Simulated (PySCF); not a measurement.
pent-4-en-1-ol (C₅H₁₀O), SMILES C=CCCCO. Heavy atoms are numbered as in [CH2:1]=[CH:2][CH2:3][CH2:4][CH2:5][OH:6]. Hydrogens are named by the atom that carries them.

The structure is a stationary point at B3LYP-D3(BJ)/def2-SVP. The values are those of a single conformer.

All values below come from HF/def2-TZVP (PySCF).

ESP charges are fitted to the potential on shells at 1.4 to 2.0 van der Waals radii. Atomic charges (e), one atom of each kind:

| atom | Mulliken | Löwdin | meta-Löwdin | IAO | ESP fit |
|---|---|---|---|---|---|
| C1 (CH2) | -0.29 | -0.22 | -0.26 | -0.31 | -0.61 |
| C2 (CH) | -0.20 | -0.19 | -0.08 | -0.11 | -0.05 |
| C3 (CH2) | -0.07 | -0.24 | -0.16 | -0.22 | -0.06 |
| C4 (CH2) | -0.11 | -0.25 | -0.15 | -0.21 | -0.02 |
| C5 (CH2) | 0.00 | -0.32 | 0.09 | 0.03 | 0.25 |
| O6 (OH) | -0.55 | -0.07 | -0.58 | -0.60 | -0.66 |
| H on C1 | 0.12 | 0.12 | 0.10 | 0.13 | 0.24 |
| H on C2 | 0.12 | 0.14 | 0.10 | 0.13 | 0.13 |
| H on C3 | 0.10 | 0.13 | 0.08 | 0.11 | 0.05 |
| H on C4 | 0.08 | 0.13 | 0.08 | 0.11 | 0.02 |
| H on C5 | 0.08 | 0.11 | 0.07 | 0.10 | -0.01 |
| H on O6 | 0.33 | 0.17 | 0.34 | 0.36 | 0.41 |

**Question.** Give the Mayer and Wiberg (Löwdin basis) orders of the bonds. (The exact figures need the calculation; the answer reports its results.)

**Answer.** 
```tsv
bond	Mayer	Wiberg
C1–C2	1.97	2.18
C2–C3	0.96	1.21
C3–C4	0.97	1.19
C4–C5	1.00	1.24
C5–O6	0.97	1.54
```
